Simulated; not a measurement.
Values are calculated unless marked as measured or tabulated.
Problem. The mean radii <r> (bohr) of the occupied orbitals of an atom or ion are listed with their occupations. Code: a radial shooting solver on a logarithmic mesh with Libxc functionals. Model: scalar-relativistic Kohn-Sham, BLYP, spin-polarised, spherical densities, finite nucleus; Fermi nuclear charge, rms radius of each element as measured or else 0.836 A^(1/3) + 0.57 fm.

orbital  occ.      <r>
1s up       1  0.01433
1s down     1  0.01433
2s up       1  0.06012
2s down     1  0.06012
2p up       3  0.05551
2p down     3  0.05551
3s up       1   0.1529
3s down     1   0.1528
3p up       3   0.1554
3p down     3   0.1554
3d up       5   0.1404
3d down     5   0.1403
4s up       1   0.3031
4s down     1   0.3030
4p up       3   0.3147

Name the element and its charge. Open shells, if any, are filled with parallel spins first.

Solution. Z = 89, actinium, charge +56: Ac56+ in [Ar] 3d10 4s2 4p3. The 1s radius gives Z: for a bare nucleus <r> = (2 gamma + 1)/(2Z) with gamma = sqrt(1 - (Z/c)^2), 0.01416 bohr for Z = 89, and screening makes it slightly larger (0.01433 here). The occupations add up to 33, and the charge is Z minus that.

The run behind this took 0.16 s of wall time on one thread (processor not recorded).
